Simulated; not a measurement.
Reactions of C₂H₆FGeN (`C=N[CH](F)[GeH3]`).

Calculated with an electronic-structure code (gas phase, PBE0-D4/def2-TZVP geometries, no zero-point term in ΔE). CCSD(T)/CBS adds triple-zeta CCSD(T) − MP2 to the extrapolated MP2 energy (def2 sets, frozen cores). This one scheme is used for every species. DFT in def2-TZVPP. For Br, Ge outer-core shells are correlated without core-valence functions, which leaves a few kJ/mol of doubt a bond. Scalar relativity is left out up to krypton. One conformer a species, not always the lowest.

| reaction | PBE-D4 (kJ/mol) | ωB97M-V (kJ/mol) | CCSD(T)/CBS(def2) (kJ/mol) |
| --- | --- | --- | --- |
| `C=N[CH](F)[GeH3]` + `C[SiH2]O` → `C[SiH2][O][GeH3]` + `C=NCF` | -69 | -80 | -79 |
| `C=N[CH](F)[GeH3]` + `[CH3][GeH3]` → `[CH3][GeH2][GeH3]` + `C=NCF` | -76 | -73 | -74 |
| `C=N[CH](F)[GeH3]` + H₂ → `C=N[CH2][GeH3]` + H–F | -93 | -98 | -110 |
| `C=N[CH](F)[GeH3]` + CH₃OH → `C=NC(F)OC` + GeH₄ | -6 | -15 | -6 |
| `C=N[CH](F)[GeH3]` + HBr → `F[CH]([GeH3])Br` + `C=N` | 17 | 17 | 14 |
| `C=N[CH](F)[GeH3]` → `C=C[NH][GeH2][F]` | -195 | -207 | -212 |
| `C=N[CH](F)[GeH3]` + `C=C(N)O` → `C=C(N)[O][GeH3]` + `C=NCF` | -55 | -64 | -64 |
| `C=N[CH](F)[GeH3]` + `CNCOC` → `CN[CH2][GeH3]` + `C=NC(F)OC` | -21 | -29 | -30 |
| `C=N[CH](F)[GeH3]` + `OC#C[SiH3]` → `[SiH3]C#C[O][GeH3]` + `C=NCF` | -77 | -84 | -84 |
| `C=N[CH](F)[GeH3]` → `N[C]1(F)[CH2][GeH2]1` | -7 | 0 | -2 |

Largest T1 diagnostic: 0.013, for `OC#C[SiH3]`.

Wall times of runs on species here (2 to 14 atoms): PBE-D4/def2-TZVPP single point (23 runs), 0.1 to 4.2 s each; B97M-V/def2-TZVPP single point (14 runs), 0.15 to 19 s each; PBE0-D4/def2-TZVP relaxation (23 runs), 0.15 to 48 s each; CCSD(T)/def2-TZVPP single point (23 runs), 0.1 s to 7.1 min each. They ran on 2 to 4 threads of various AMD EPYC, Arm Neoverse and Intel Xeon processors (where recorded). Some hosts were shared with other jobs. The program was a development build.
